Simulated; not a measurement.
Reaction (ligand exchange at a B–C bond): `BC([SiH3])C#C` + `C[AsH][SiH3]` → `B[As](C)[SiH3]` + `C#CC[SiH3]`

Program: an electronic-structure code. Geometries: PBE0-D4/def2-TZVP. ΔE: electronic, gas phase. CCSD(T)/CBS adds triple-zeta CCSD(T) − MP2 to the extrapolated MP2 energy (def2 sets, frozen cores). Functionals use def2-TZVPP. For As outer-core shells are correlated without core-valence functions, which leaves a few kJ/mol of doubt a bond. Scalar relativity is left out up to krypton. Close contacts that the SMILES don't draw, and that count in the energies: H···B 1.36 Å in `B[As](C)[SiH3]`.

(1) Is it downhill or uphill in electronic energy at CCSD(T)/CBS, and by how much? (An estimate is asked.)

(2) What do these levels give: PBE-D4, r2SCAN-D4, ωB97X-V, B2PLYP, SCS-MP2/def2-TZVPP, HF/CBS(def2)? (An estimate is asked.)

Largest T1 diagnostic among the species: 0.013.

## Answers

(1) Computed: Downhill: ΔE = -0.25 eV.

(2) Computed: PBE-D4 -0.46, r2SCAN-D4 -0.36, ωB97X-V -0.18, B2PLYP -0.16, SCS-MP2/def2-TZVPP -0.15, HF/CBS(def2) 0.44 eV.

From PBE to PBE0 (25 % exact exchange), in def2-TZVPP and without D4, ΔE moves by +0.08 eV. In def2-TZVPP, CCSD(T) changes the Hartree–Fock value by −0.64 eV (the triples alone add −0.10 eV) and MP2 changes it by −0.74 eV.

Wall times of runs on species here (10 to 12 atoms): PBE-D4/def2-TZVPP single point (4 runs), 1 to 2.2 s each; PBE0-D4/def2-TZVP vibrational analysis (2 runs), 80 s to 1.9 min each. They ran on 2 to 4 threads of various AMD EPYC, Arm Neoverse and Intel Xeon processors. The hosts were shared with other jobs. The program was a development build.
